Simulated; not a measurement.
All-electron atom: Lr62+ in [Kr] 4d5.

All-electron calculation, non-relativistic Kohn-Sham, TPSS, spin-polarised, spherical densities, point nucleus; open shells are filled with parallel spins first (spin-orbit coupling, left out, can overturn this in heavy ions); meta-GGA in the generalised Kohn-Sham scheme; relativity is left out, which matters for an element this heavy. Program: a radial shooting solver on a logarithmic mesh with Libxc functionals.

Energy parts (Ry):
| part | energy |
|---|---|
| total | -60894.2881 |
| kinetic | 60889.4536 |
| electron-nucleus | -132235.9722 |
| Hartree | 11200.6446 |
| exchange-correlation | -748.4141 |

Orbitals (lengths in bohr, moments of r in powers of bohr; <r^-3> diverges for s and p1/2):
orbital  occ.  eigenvalue (Ry)  <r^-3>
1s down     1        -9602.452       -
1s up       1        -9602.450       -
2s up       1        -1919.336       -
2s down     1        -1918.602       -
2p up       3        -1871.586   40060
2p down     3        -1871.039   40080
3s up       1        -684.5861       -
3s down     1        -684.3090       -
3p up       3        -661.8105    9627
3p down     3        -661.5063    9633
3d up       5        -620.2567    1767
3d down     5        -619.6862    1766
4s up       1        -334.3936       -
4s down     1        -332.8916       -
4p up       3        -323.6649    3288
4p down     3        -322.1176    3267
4d up       5        -304.6229   586.4
4d down     0        -302.9989   585.2

The highest occupied level is 4d up at -4144.6 eV. Spin moment in Bohr magnetons: 5. Summed over all electrons, <r^2> = 1.519 bohr^2, which gives a Langevin (diamagnetic) susceptibility term of -1.2 x 10^-6 cm^3/mol. The electron density at the nucleus is 7.924e+05 e/bohr^3. The spin density at the nucleus is -11.25 e/bohr^3 (1s -0.24, 2s -17.36, 3s -16.95, 4s 23.30). For comparison, the ionisation energy in NIST's Atomic Spectra Database is 4165 eV (theoretical). In exact Kohn-Sham theory the highest level is minus the ionisation energy, but local and semilocal functionals leave it too shallow, through self-interaction and a potential that decays too fast; potentials with the right tail come closer. The density falls to 0.001 e/bohr^3 at r = 0.77 bohr. Virial ratio -V/T = 2.00008.

Run time: the calculation behind this took 0.14 s (wall time) on one thread (processor not recorded).
